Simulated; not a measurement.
Ideal-gas functions of H5O2Si2 (`O[SiH2]O[SiH2]`) radical at 500 K and 1 bar, from a frequency run at PBE0-D4/def2-TZVP.

Molar mass 93.21 g/mol, point group C1 (symmetry number 1), electronic degeneracy 2, moments of inertia 41.048, 222.22, 251.874 u Å². Harmonic wavenumbers (cm⁻¹, unscaled): 43, 61, 94, 246, 338, 595, 643, 717, 764, 790, 848, 905, 920, 956, 974, 1114, 2165, 2202, 2236, 2263, 3927.

Use S(trans) = R[1.5 ln M + 2.5 ln T − 1.1517]; rotational temperatures θ = 24.2544 K / I; S(rot) = R[ln(√π/σ · √(T³/θAθBθC)) + 1.5]; for each mode x = 1.438777 ν̃/T, S = R[x/(eˣ − 1) − ln(1 − e⁻ˣ)] and H = RT x/(eˣ − 1); 1 cm⁻¹ = 0.0119627 kJ/mol; R = 8.31446 J/(mol·K).

Task: By hand: the entropy, in J/(mol·K).

Result: Translation 176.2. Rotation: θ = 0.5909, 0.1091, 0.0963 K, giving 115.9. Vibration, mode by mode: 25.69, 22.79, 19.21, 11.36, 8.87, 4.79, 4.29, 3.63, 3.26, 3.07, 2.69, 2.37, 2.29, 2.11, 2.02, 1.47, 0.12, 0.11, 0.10, 0.09, 0.00, in all 120.3. Electronic 5.8. Sum 418.2 J/(mol·K).

Task: By hand: H − E and G − E in kJ/mol, counted from the electronic energy.

Result: Zero-point energy ½ × 22801 × 0.0119627 = 136.4; thermal vibration 28.1; translation, rotation and pV give 4 RT = 16.6. H − E = 181.1 kJ/mol, and G − E = 181.1 − 500 × 418.2/1000 = -28.0 kJ/mol.

Vibration gives 29 % of the entropy, 67.7 J/(mol·K) of it from the modes under 150 cm⁻¹: soft modes count most, and the harmonic formula is weakest for them. The sum counts one conformer and one mirror image; others add a mixing term.

Wall-clock times of runs on this molecule (9 atoms): PBE0-D4/def2-TZVP vibrational analysis, 78 s; PBE0-D4/def2-TZVP relaxation, 87 s. They ran on 4 threads (processor not recorded). The program was a development build.
